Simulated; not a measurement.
C2HCl2, charge +1, singlet, geometry from GFN2-xTB (a state made from the parent by changing its charge); B97M-V/STO-3G.

Input for the program:
Input:
```yaml
crystal:
  periodic: [false, false, false]
  atoms:
    - {symbol: Cl, position_ang: [2.12804866, -0.17491838, 0.03181519]}
    - {symbol: C, position_ang: [0.62387817, 0.20128177, 0.02174947]}
    - {symbol: C, position_ang: [-0.59492509, 0.60303816, 0.01836077]}
    - {symbol: Cl, position_ang: [-2.09549450, -0.20869094, -0.05006464]}
    - {symbol: H, position_ang: [-0.72713936, 1.69543894, 0.06957912]}
basis:
  gaussian:
    orbitals: STO-3G
hamiltonian:
  xc: {name: B97M-V}
total_charge: 1
accuracy: high
```

The log (banner, timings and long lists left out):

```
Functional definition: B97M-V
534 factors; integrals over basis functions are off by at most 3.2e-8 eV
mean field evaluation 1: about -26822.2289 eV, gradient 1.6e1 eV
mean field evaluation 2: about -26778.1459 eV, gradient 8.5e1 eV
mean field evaluation 4: about -26823.2640 eV, gradient 3.7e0 eV
mean field evaluation 8: about -26823.2491 eV, gradient 1.3e-1 eV
mean field evaluation 16: about -26823.2491 eV, gradient 3.9e-7 eV
mean field -26823.24911334 eV, -985.7362234640 hartree, gradient 2.4e-8 eV, S^2 0.000000; 0 other end points of the search recorded, 0 dependent functions left out
reference -26823.24911581 eV, -985.7362235546 hartree; 23, 23 occupied and 6, 6 virtual orbitals, 534 factors
Total energy: -26823.24911581 eV, -985.7362235546 hartree
```
